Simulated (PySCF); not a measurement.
Ranking problems on computed properties.

Species are written as SMILES; each is one conformer at its optimised geometry, gas phase, non-relativistic unless stated; the electronic structure was computed with PySCF and density fitting.

Dipoles, sizes and rotational constants follow the conformer. The torsions of the flexible species, by atom-mapped SMILES:
- `[H]/[N:7]=[CH:6]/[CH2:5][S:4][SiH2:3][S:2][CH3:1]`: C1–S2–Si3–S4 46°, S2–Si3–S4–C5 -170°, Si3–S4–C5–C6 -66°, S4–C5–C6–N7 98°
- `[CH3:1][C@H:2]([F:3])[CH:4]([SiH3:5])[SiH3:6]`: C1–C2–C4–Si5 63°
- `[O:1]=[CH:2][CH2:3][C:4](=[O:5])[SiH2:6][CH2:7][Cl:8]`: O1–C2–C3–C4 -33°, C2–C3–C4–O5 -134°, C3–C4–Si6–C7 149°, C4–Si6–C7–Cl8 -69°
- `[CH3:1][CH2:2][SiH2:3][C@@H:4]([F:5])[SiH3:6]`: C1–C2–Si3–C4 179°, C2–Si3–C4–F5 -69°
- `[CH3:1][C@@H:2]([CH2:3][F:4])[SiH2:5][SiH3:6]`: C1–C2–C3–F4 69°, C1–C2–Si5–Si6 -56°
- `[CH3:1][SiH2:2][CH2:3][C@@H:4]([F:5])[SiH3:6]`: C1–Si2–C3–C4 -77°, Si2–C3–C4–F5 54°

(1) Rank by lowest triplet excitation (Tamm–Dancoff), highest first (TDA B3LYP/def2-SVPD at GFN2-xTB geometries).
A. `CC[SiH2][C@@H](F)[SiH3]`
B. `C[C@H](F)C([SiH3])[SiH3]`
C. `O=CCC(=O)[SiH2]CCl`
D. `[H]/N=C/CS[SiH2]SC`

(2) Rank by HOMO–LUMO gap, highest first (B3LYP/def2-SVPD at GFN2-xTB geometries).
A. `C[C@@H](CF)[SiH2][SiH3]`
B. `O=CCC(=O)[SiH2]CCl`
C. `C1CS[SiH2]S1`
D. `[H]/N=C/CS[SiH2]SC`
E. `C[SiH2]C[C@@H](F)[SiH3]`
F. `C[C@H](F)C([SiH3])[SiH3]`
G. `CC[SiH2][C@@H](F)[SiH3]`

(3) By how much do the two ends of that ranking differ?

(4) Rank by HOMO energy, highest first (B3LYP/def2-SVPD at GFN2-xTB geometries).
A. `C[SiH2]C[C@@H](F)[SiH3]`
B. `C[C@@H](CF)[SiH2][SiH3]`
C. `C1CS[SiH2]S1`
D. `[H]/N=C/CS[SiH2]SC`

(5) Rank by dipole moment, highest first (B3LYP/def2-SVPD at GFN2-xTB geometries).
A. `C[C@H](F)C([SiH3])[SiH3]`
B. `O=CCC(=O)[SiH2]CCl`
C. `C1CS[SiH2]S1`
D. `[H]/N=C/CS[SiH2]SC`
E. `C[C@@H](CF)[SiH2][SiH3]`

(6) Rank by electronic spatial extent ⟨r²⟩ about the centre of nuclear charge, highest first (B3LYP/def2-SVPD at GFN2-xTB geometries).
A. `C([SiH2]C)[C@H]([SiH3])F`
B. `[H]/N=C/CS[SiH2]SC`
C. `O=CCC(=O)[SiH2]CCl`
D. `C[C@H](F)C([SiH3])[SiH3]`
E. `C1CS[SiH2]S1`
F. `CC[SiH2][C@@H](F)[SiH3]`
G. `C[C@@H](CF)[SiH2][SiH3]`

(7) Rank by lowest singlet excitation, highest first (TDDFT B3LYP/def2-SVPD at GFN2-xTB geometries).
A. `S(C)[SiH2]SC/C=N/[H]`
B. `C[C@@H](CF)[SiH2][SiH3]`
C. `C1CS[SiH2]S1`
D. `C[C@H](F)C([SiH3])[SiH3]`
E. `C[SiH2]C[C@@H](F)[SiH3]`
F. `O=CCC(=O)[SiH2]CCl`

Results:

(1) B (7.19 eV), A (6.46 eV), D (4.15 eV), C (2.91 eV).

(2) F (8.40 eV), G (7.95 eV), A (7.85 eV), E (7.71 eV), C (6.15 eV), D (5.47 eV), B (4.82 eV).

(3) By 3.58 eV, between `C[C@H](F)C([SiH3])[SiH3]` and `O=CCC(=O)[SiH2]CCl`.

(4) D (-6.65 eV), C (-6.83 eV), A (-7.66 eV), B (-8.00 eV).

(5) B (3.24 D), D (2.14 D), E (1.87 D), A (1.45 D), C (1.17 D).

(6) B (1713 bohr²), C (1543 bohr²), A (1315 bohr²), F (1265 bohr²), G (1073 bohr²), D (1059 bohr²), E (769 bohr²).

(7) D (7.50 eV), B (7.00 eV), E (6.81 eV), C (5.04 eV), A (4.68 eV), F (3.52 eV).

Timing: 7 timed runs behind this (TDDFT B3LYP/def2-SVPD; inputs of 11 to 17 atoms) needed 20 to 94 s of wall time each (median 58 s), on one thread of Arm Neoverse N1 or Arm Neoverse V1 (where recorded). Some hosts were shared with other jobs, which can slow a run.
